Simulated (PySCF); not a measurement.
Someone meant to run CCSD/6-31G in PySCF on C₄H₇ (SMILES [CH-]1CCC1), charge -1, singlet, at a GFN2-xTB geometry.

Here is a job for PySCF.
```python
from pyscf import gto, scf, cc

mol = gto.Mole()
mol.atom = '''
C     0.00977238    2.07728605   -0.64759571
C    -0.01340186   -1.92508730   -0.01569875
C    -2.03433717    0.13250624    0.16093408
C     2.03804113    0.10438991    0.13219885
H     0.03071215    3.74835550    0.68492613
H    -0.03296227   -2.88453359   -1.84903046
H    -0.01297677   -3.38421044    1.47224259
H    -2.81834264    0.24978322    2.11337158
H    -3.67419161   -0.11199717   -1.11109189
H     2.85106367    0.21064078    2.07336752
H     3.65625070   -0.16260768   -1.16281646
'''
mol.basis = '6-31g'
mol.charge = -1
mol.spin = 0
mol.verbose = 3
mol.build()

mf = scf.RHF(mol)
mf.kernel()

mycc = cc.CCSD(mf)
mycc.kernel()
print('E(CCSD) = %.10f' % mycc.e_tot)
mf.analyze()
```

It wrote (shortened):

```
converged SCF energy = -153.836438175154
E(CCSD) = -154.5622984319541  E_corr = -0.7258602568003082
E(CCSD) = -154.5622984320
**** MO energy ****
MO #1   energy= -11.3814035165976  occ= 2
MO #2   energy= -11.3585480876776  occ= 2
MO #3   energy= -11.3585473644815  occ= 2
MO #4   energy= -11.2117385109864  occ= 2
MO #5   energy= -0.688698442235747 occ= 2
MO #6   energy= -0.649203124662205 occ= 2
MO #7   energy= -0.642212648465456 occ= 2
MO #8   energy= -0.544736162562238 occ= 2
MO #9   energy= -0.278326318262662 occ= 2
MO #10  energy= -0.263880248702346 occ= 2
MO #11  energy= -0.24555358012807  occ= 2
MO #12  energy= -0.245148366649726 occ= 2
MO #13  energy= -0.224382853137603 occ= 2
MO #14  energy= -0.209355659130404 occ= 2
MO #15  energy= -0.141301927792202 occ= 2
MO #16  energy= -0.126862562774491 occ= 2
MO #17  energy= 0.0915933314494619 occ= 0
MO #18  energy= 0.106061534730088  occ= 0
MO #19  energy= 0.133226319358284  occ= 0
MO #20  energy= 0.150134910217604  occ= 0
MO #21  energy= 0.166916247619596  occ= 0
MO #22  energy= 0.166949301772495  occ= 0
MO #23  energy= 0.179331978041732  occ= 0
MO #24  energy= 0.180138829826222  occ= 0
 ** Mulliken atomic charges  **
charge of    0C =     -0.17795
charge of    1C =      0.16019
charge of    2C =      0.13167
charge of    3C =      0.13167
charge of    4H =     -0.37314
charge of    5H =     -0.10851
charge of    6H =     -0.13361
charge of    7H =     -0.15093
charge of    8H =     -0.16423
charge of    9H =     -0.15093
charge of   10H =     -0.16423

WARN: System has nonzero charge -1; the dipole moment is origin-dependent.
Location of origin: [0. 0. 0.]

Dipole moment(X, Y, Z, Debye): -0.05051, -5.89966, -1.38536
```

Task: Why isn't this the intended calculation, and what should change?

Result: Coordinates in bohr were typed where the program reads ångström. The run ends without an error, but with the wrong result: -154.56230 Eh against -155.72411 Eh for the correct input (729.0 kcal/mol). Signs: nuclear repulsion 62.83 Eh in place of 118.74 Eh. Mend: convert the coordinates to ångström or declare the unit.
```diff
 mol.atom = '''
-C     0.00977238    2.07728605   -0.64759571
-C    -0.01340186   -1.92508730   -0.01569875
-C    -2.03433717    0.13250624    0.16093408
-C     2.03804113    0.10438991    0.13219885
-H     0.03071215    3.74835550    0.68492613
-H    -0.03296227   -2.88453359   -1.84903046
-H    -0.01297677   -3.38421044    1.47224259
-H    -2.81834264    0.24978322    2.11337158
-H    -3.67419161   -0.11199717   -1.11109189
-H     2.85106367    0.21064078    2.07336752
-H     3.65625070   -0.16260768   -1.16281646
+    C     0.005171    1.099252   -0.342693
+    C    -0.007092   -1.018712   -0.008307
+    C    -1.076525    0.070119    0.085163
+    C     1.078485    0.055241    0.069957
+    H     0.016252    1.983544    0.362447
+    H    -0.017443   -1.526429   -0.978465
+    H    -0.006867   -1.790847    0.779077
+    H    -1.491403    0.132180    1.118348
+    H    -1.944298   -0.059266   -0.587965
+    H     1.508718    0.111466    1.097179
+    H     1.934805   -0.086048   -0.615336
 '''
```
